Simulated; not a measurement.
Reactions of `COC[SiH2]O`.

Gas-phase electronic energies from the program, PBE0-D4/def2-TZVP geometries. CCSD(T)/CBS is the MP2 limit (def2-TZVPP, def2-QZVPP) plus CCSD(T) − MP2 in def2-TZVPP, frozen cores. This one scheme is used for every species. DFT in def2-TZVPP. For Br, Ge outer-core shells are correlated without core-valence functions, which leaves a few kJ/mol of doubt a bond. Scalar relativity is left out up to krypton. One conformer a species, not always the lowest.

```
                                                        reaction  B2PLYP (eV)  ωB97M-V (eV)
         `COC[SiH2]O` + `CN[SiH3]` → `CN([SiH3])[SiH2]O` + `COC`        -0.95         -0.93
`COC[SiH2]O` + `[OH][GeH2][OH]` → `O[SiH2][O][GeH2][OH]` + `COC`        -1.57         -1.49
               `COC[SiH2]O` + `COBBr` → `COB(C)Br` + `OC[SiH2]O`        -0.96         -0.99
                         `COC[SiH2]O` + NH₃ → `COCN` + `O[SiH3]`         0.25          0.31
                 `COC[SiH2]O` + `N=C=O` → `O=C=N[SiH2]O` + `COC`        -1.33         -1.23
       `COC[SiH2]O` + `N[SiH2]CCl` → `CN[SiH2]CCl` + `OC[SiH2]O`         0.00          0.00
           `COC[SiH2]O` + `[SiH3]CS` → `O[SiH2]SC[SiH3]` + `COC`        -0.81         -0.79
                       `COC[SiH2]O` + `BN` → `BNCOC` + `O[SiH3]`         0.27          0.33
           `COC[SiH2]O` + `O[SiH2]S` → `O[SiH2]O[SiH2]S` + `COC`        -1.56         -1.50
                     `COC[SiH2]O` + `FBS` → `O[SiH2]SBF` + `COC`        -0.86         -0.82
```

Q: Give the CCSD(T)/CBS values in the same order. (Best estimate.)

A: the program gave: -0.96, -1.52, -1.01, 0.33, -1.26, -0.01, -0.83, 0.31, -1.53, -0.85 eV.

Largest T1 diagnostic: 0.018, for `N=C=O`.

Wall times of runs on species here (4 to 14 atoms): PBE0-D4/def2-TZVPP single point (24 runs), 0.46 to 10 s each on 2 to 4 threads, plus one NVIDIA H100 GPU for one of the runs; PBE0-D4/def2-TZVP vibrational analysis (17 runs), 7.5 s to 5.7 min each on 2 to 4 threads. They ran on various AMD EPYC, Arm Neoverse and Intel Xeon processors (where recorded). Some hosts and some GPUs were shared, and the program was a development build.
